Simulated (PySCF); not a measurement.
Isomers of C7H10SSi, mass 154.027 u with the commonest isotopes. Theory: PySCF, PBE0-D3(BJ)/def2-SVP geometry optimisation, gas phase. One conformer each, none proved a minimum here; rigid rotors.

Task: Order these by rotational constant A, largest first.
A. `[SiH3:1][CH2:2][c:3]1[cH:4][cH:5][cH:6][cH:7][c:8]1[SH:9]` with Si1–C2–C3–C4 89°, C7–C8–S9–H 1°
B. `[SiH3:1][CH2:2][c:3]1[cH:4][cH:5][cH:6][c:7]([SH:8])[cH:9]1` with Si1–C2–C3–C4 -90°, C6–C7–S8–H 0°
C. `[CH3:1][S:2][SiH2:3][c:4]1[cH:5][cH:6][cH:7][cH:8][cH:9]1` with C1–S2–Si3–C4 178°, S2–Si3–C4–C5 1°
D. `[SiH3:1][S:2][C@H:3]1[C@H:4]2[CH:5]=[CH:6][C@@H:7]1[CH:8]=[CH:9]2` with Si1–S2–C3–C4 156°

Result: C (3471 MHz), D (2539 MHz), B (2047 MHz), A (1519 MHz).

Task: Order these by rotational constant C, largest first.
A. `[SiH3:1][CH2:2][c:3]1[cH:4][cH:5][cH:6][c:7]([SH:8])[cH:9]1` with Si1–C2–C3–C4 -90°, C6–C7–S8–H 0°
B. `[CH3:1][S:2][SiH2:3][c:4]1[cH:5][cH:6][cH:7][cH:8][cH:9]1` with C1–S2–Si3–C4 178°, S2–Si3–C4–C5 1°
C. `[SiH3:1][S:2][C@H:3]1[C@H:4]2[CH:5]=[CH:6][C@@H:7]1[CH:8]=[CH:9]2` with Si1–S2–C3–C4 156°
D. `[SiH3:1][CH2:2][c:3]1[cH:4][cH:5][cH:6][cH:7][c:8]1[SH:9]` with Si1–C2–C3–C4 89°, C7–C8–S9–H 1°

Result: C (752.2 MHz), D (658.3 MHz), A (527.5 MHz), B (498.6 MHz).

Task: Order these by radius of gyration √(Σ m r²/M), smallest first.
A. `[SiH3:1][S:2][C@H:3]1[C@H:4]2[CH:5]=[CH:6][C@@H:7]1[CH:8]=[CH:9]2` with Si1–S2–C3–C4 156°
B. `[SiH3:1][CH2:2][c:3]1[cH:4][cH:5][cH:6][cH:7][c:8]1[SH:9]` with Si1–C2–C3–C4 89°, C7–C8–S9–H 1°
C. `[SiH3:1][CH2:2][c:3]1[cH:4][cH:5][cH:6][c:7]([SH:8])[cH:9]1` with Si1–C2–C3–C4 -90°, C6–C7–S8–H 0°
D. `[CH3:1][S:2][SiH2:3][c:4]1[cH:5][cH:6][cH:7][cH:8][cH:9]1` with C1–S2–Si3–C4 178°, S2–Si3–C4–C5 1°

Result: A (2.200 Å), B (2.287 Å), C (2.542 Å), D (2.571 Å).

```
                           SMILES  point group  Ia (u·Å²)  Ib (u·Å²)  Ic (u·Å²)      κ  μa (D)  μb (D)  μc (D)
               [SiH3]Cc1cccc(S)c1           C1     246.93     786.00     958.08  -0.85    0.03    1.12    0.22
[SiH3]S[C@H]1[C@H]2C=C[C@@H]1C=C2           C1     199.02     620.09     671.84  -0.93    1.12    1.10    0.04
                 [SiH3]Cc1ccccc1S           C1     332.69     511.04     767.72  -0.23    1.06    0.08    0.16
                 CS[SiH2]c1ccccc1      near Cs     145.60     877.21    1013.64  -0.95    0.02    0.76    0.03
```

Timing: 4 timed runs behind this (PBE0-D3(BJ)/def2-SVP geometry optimisation; inputs of 19 atoms) took 2.1 to 6.5 min of wall time each, on one thread of various Arm Neoverse and Intel Xeon processors (where recorded). Some hosts were shared with other jobs, which can slow a run.
